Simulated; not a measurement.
Harmonic frequencies (cm⁻¹) at PBE0-D4/def2-TZVP from the program: 86, 154, 185, 349, 355, 466, 584, 730, 762, 804, 855, 882, 882, 945, 967, 2142, 2152, 2155, 2189, 2190, 3914.

Each molecule was computed in one conformer, which needn't be the lowest.

**Question.** Which molecule is it?
A. `O[SiH2][GeH3]`
B. `[SiH3][O][GeH3]`
C. `[OH][GeH2][SiH3]`
D. `F[SiH](Cl)C#[C][GeH3]`

**Answer.** A.

Wall times of runs on species here: PBE0-D4/def2-TZVP vibrational analysis (4 runs), 61 s to 3.3 min each. They ran on 2 threads (processor not recorded), plus one NVIDIA H100 GPU for one of the runs. Some shared GPUs; development build.
